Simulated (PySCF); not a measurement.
Order these species by their calculated properties.

Species are written as SMILES; each is one conformer at its optimised geometry, gas phase, non-relativistic unless stated. Electronic properties by PySCF.

The conformers computed, where there is a choice (atom-mapped SMILES and torsion angles):
- `[CH3:1][NH:2][SiH:3]1[CH2:4][SiH2:5][CH2:6]1`: C1–N2–Si3–C4 -173°
- `[CH2:1]=[CH:2][c:3]1[p:4][p:5][c:6]([CH2:7][CH3:8])[p-:9]1`: C1–C2–C3–P4 -179°, P5–C6–C7–C8 89°
- `[CH3:1][P:2]([CH3:3])[P:4]([CH3:5])[CH3:6]`: C1–P2–P4–C5 180°
- `[CH3:1][O:2][C@H:3]([F:4])[CH:5]([F:6])[F:7]`: C1–O2–C3–F4 -70°, O2–C3–C5–F6 -107°
- `[CH3:1][O:2][C:3](=[O:4])[c:5]1[cH:6][cH:7][o:8][cH:9]1`: C1–O2–C3–O4 0°, O2–C3–C5–C6 0°
- `[CH3:1][c:2]1[cH:3][n:4]([CH:5]2[CH2:6][CH2:7]2)[cH:8][p:9]1`: C3–N4–C5–C6 -57°
- `[CH2:1]=[CH:2][c:3]1[cH:4][p:5][cH:6][n:7]1[CH2:8][CH3:9]`: C1–C2–C3–C4 -17°, C6–N7–C8–C9 97°

The conformers of `CC(C)[SiH2]S[SiH](N)N`, `C=CC1=NNC[C@@H]1OC` and `CC(C)[Si@@H](S)N[SiH2]N` aren't listed.

Question: Rank by smallest rotational constant, lowest first (GFN2-xTB).
A. `FC([C@H](OC)F)F`
B. `CP(C)P(C)C`
C. `C=Cc1ppc(CC)[p-]1`
D. `CN[SiH]1C[SiH2]C1`

Answer: C (0.557 GHz), D (1.203 GHz), B (1.315 GHz), A (1.574 GHz).

By how much do the two ends of that ranking differ?

By 1.017 GHz, between `CO[C@H](F)C(F)F` and `C=Cc1ppc(CC)[p-]1`.

Question: Rank by HOMO–LUMO gap, lowest first (PBE0/pcSseg-1 at GFN2-xTB geometries).
A. `C=CC1=NNC[C@@H]1OC`
B. `CC1=CN(C2CC2)C=P1`
C. `CP(C)P(C)C`
D. `CN[SiH]1C[SiH2]C1`
E. `F[C@H](C(F)F)OC`
F. `O(C)C(=O)c1ccoc1`
G. `CC(C)[SiH2]S[SiH](N)N`

Answer: A (5.18 eV), B (6.07 eV), F (6.23 eV), C (6.38 eV), D (7.00 eV), G (7.70 eV), E (10.27 eV).

Give the two extremes of that set in kcal/mol.

`C=CC1=NNC[C@@H]1OC`: 119 kcal/mol; `CO[C@H](F)C(F)F`: 237 kcal/mol.

Question: Rank by HOMO energy, lowest first (PBE0/pcSseg-1 at GFN2-xTB geometries).
A. `CC(C)[SiH2]S[SiH](N)N`
B. `CC(C)[Si@@H](S)N[SiH2]N`
C. `CC1=CN(C2CC2)C=P1`
D. `C=CC1=NNC[C@@H]1OC`

Answer: B (-7.18 eV), A (-7.00 eV), C (-6.18 eV), D (-5.84 eV).

Give the two extremes of that set in hartree.

`CC(C)[Si@@H](S)N[SiH2]N`: -0.264 Eh; `C=CC1=NNC[C@@H]1OC`: -0.215 Eh.

Question: Rank by dipole moment, lowest first (PBE0/pcSseg-1 at GFN2-xTB geometries).
A. `COC(=O)C1=COC=C1`
B. `CCn1cpcc1C=C`
C. `CP(P(C)C)C`
D. `O(C)[C@@H](C(F)F)F`
E. `CN[SiH]1C[SiH2]C1`

Answer: C (0.00 D), E (1.43 D), A (2.08 D), D (2.25 D), B (3.79 D).

Give the two extremes of that set in atomic units.

`CP(C)P(C)C`: 0.00 au; `C=Cc1cpcn1CC`: 1.49 au.

Run times: 10 timed runs behind this (PBE0/pcSseg-1 NMR shielding; inputs of 12 to 22 atoms) needed 19 s to 3.1 min of wall time each (median 47 s), on one thread of various Arm Neoverse and Intel Xeon processors (where recorded). Some hosts were shared with other jobs.
